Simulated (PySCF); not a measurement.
## A survey of ²⁹Si NMR shifts

PySCF calculation with GFN2-xTB geometry and NMR shieldings at PBE0/pcSseg-1/GIAO; equivalent nuclei averaged, non-relativistic, no solvent, single conformer.

Shieldings were converted by a linear fit to measured shifts: ²⁹Si (scatter 8.9 ppm rms, 25.8 ppm with the 6 outliers that the fit left out vs TMS, solution or neat liquid). Occasional misses reach two or three times the rms, and more in compound classes unlike the fitted ones.

Give the ²⁹Si shifts of `N#C[C@H]1CC[SiH2]O[SiH2]1`, `C#C[Si@@H]1[SiH2][SiH2]C[Si@H]1O`, `C#C[Si@@H]1[SiH2][SiH2][Si@@H]1OC`, `FC(F)(F)CC([SiH3])[SiH3]`, `N#C[C@H]1C[Si@@H](O[SiH3])C1`.

## Answers


```
                                                    compound                                               environment  δ (ppm)
     [N:1]#[C:2][C@H:3]1[CH2:4][CH2:5][SiH2:6][O:7][SiH2:8]1    Si6: silicon bonded to C, O, 2 H, in a 6-membered ring    -20.4
     [N:1]#[C:2][C@H:3]1[CH2:4][CH2:5][SiH2:6][O:7][SiH2:8]1    Si8: silicon bonded to C, O, 2 H, in a 6-membered ring    -23.6
[CH:1]#[C:2][Si@@H:3]1[SiH2:4][SiH2:5][CH2:6][Si@H:7]1[OH:8]  Si7: silicon bonded to C, O, Si, H, in a 5-membered ring      2.9
[CH:1]#[C:2][Si@@H:3]1[SiH2:4][SiH2:5][CH2:6][Si@H:7]1[OH:8]   Si5: silicon bonded to C, Si, 2 H, in a 5-membered ring    -66.2
[CH:1]#[C:2][Si@@H:3]1[SiH2:4][SiH2:5][CH2:6][Si@H:7]1[OH:8]   Si3: silicon bonded to C, 2 Si, H, in a 5-membered ring    -92.6
[CH:1]#[C:2][Si@@H:3]1[SiH2:4][SiH2:5][CH2:6][Si@H:7]1[OH:8]    Si4: silicon bonded to 2 Si, 2 H, in a 5-membered ring   -103.9
[CH:1]#[C:2][Si@@H:3]1[SiH2:4][SiH2:5][Si@@H:6]1[O:7][CH3:8]   Si6: silicon bonded to O, 2 Si, H, in a 4-membered ring     10.1
[CH:1]#[C:2][Si@@H:3]1[SiH2:4][SiH2:5][Si@@H:6]1[O:7][CH3:8]   Si3: silicon bonded to C, 2 Si, H, in a 4-membered ring    -70.6
[CH:1]#[C:2][Si@@H:3]1[SiH2:4][SiH2:5][Si@@H:6]1[O:7][CH3:8]    Si5: silicon bonded to 2 Si, 2 H, in a 4-membered ring    -83.3
[CH:1]#[C:2][Si@@H:3]1[SiH2:4][SiH2:5][Si@@H:6]1[O:7][CH3:8]    Si4: silicon bonded to 2 Si, 2 H, in a 4-membered ring    -84.6
                                    FC(F)(F)CC([SiH3])[SiH3]                             silicon bonded to C, 3 H (×2)    -59.1
  [N:1]#[C:2][C@H:3]1[CH2:4][Si@@H:5]([O:6][SiH3:7])[CH2:8]1    Si5: silicon bonded to 2 C, O, H, in a 4-membered ring    -14.8
  [N:1]#[C:2][C@H:3]1[CH2:4][Si@@H:5]([O:6][SiH3:7])[CH2:8]1                             Si7: silicon bonded to O, 3 H    -39.6
```

Timing: 5 timed runs behind this (PBE0/pcSseg-1 NMR shielding; inputs of 17 to 18 atoms) took 31 s to 2.1 min of wall time each (median 1.9 min), on one thread of various Arm Neoverse and Intel Xeon processors. The hosts were shared with other jobs.
